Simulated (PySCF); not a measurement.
## Mn(II): tetrahedral complexes compared

All values are computed with PySCF: state-averaged CASSCF of the d shell with SC-NEVPT2, spin-free X2C, triple-zeta basis on the metal and double-zeta on the ligands, mean-field spin-orbit coupling; DFT geometries.

```json
{"complex": "[Mn(SeH)4]2-", "point group": "S4", "M–L / Å": "2.58", "L–M–L / °": "109–111", "solvent": "water"}
{"complex": "[MnCl4]2-", "point group": "Td", "M–L / Å": "2.37", "L–M–L / °": "109", "solvent": "water"}
{"complex": "[Mn(NCS)4]2-", "point group": "C1", "M–L / Å": "2.06", "L–M–L / °": "109", "solvent": "water"}
{"complex": "[Mn(OH)4]2-", "point group": "S4", "M–L / Å": "2.06", "L–M–L / °": "108–112", "solvent": "water"}
{"complex": "[MnI4]2-", "point group": "Td", "M–L / Å": "2.74", "L–M–L / °": "109", "solvent": "water"}
{"complex": "[Mn(NCSe)4]2-", "point group": "C3v", "M–L / Å": "2.06", "L–M–L / °": "109", "solvent": "water"}
{"complex": "[MnF4]2-", "point group": "Td", "M–L / Å": "1.99", "L–M–L / °": "109", "solvent": "water"}
```

(1) What are the ground states and moments?

In [Mn(SeH)4]2-, [Mn(NCS)4]2-, [Mn(OH)4]2-, [Mn(NCSe)4]2- the symmetry is lower than cubic, so the total splitting isn't 10Dq alone: it holds the effect of the lower symmetry too.

Answers

(1) 
| complex | shell | ground state (NEVPT2) | total orbital splitting (CASSCF fit) / cm⁻¹ | μeff(300 K) / μB |
| --- | --- | --- | --- | --- |
| [Mn(SeH)4]2- | d5 | 6A (from 6A1) | 3455 | 5.92 |
| [MnCl4]2- | d5 | 6A1 | 2647 | 5.92 |
| [Mn(NCS)4]2- | d5 | 6A1-like | 4200 | 5.92 |
| [Mn(OH)4]2- | d5 | 6A (from 6A1) | 4935 | 5.92 |
| [MnI4]2- | d5 | 6A1 | 1874 | 5.92 |
| [Mn(NCSe)4]2- | d5 | 6A1 | 4211 | 5.92 |
| [MnF4]2- | d5 | 6A1 | 3670 | 5.92 |

Time and hardware: 7 timed runs behind this (inputs of 5 to 13 atoms) took 7.3 s to 1.8 min of wall time each (median 43 s), on one thread of various Arm Neoverse and Intel Xeon processors. The hosts were shared with other jobs.
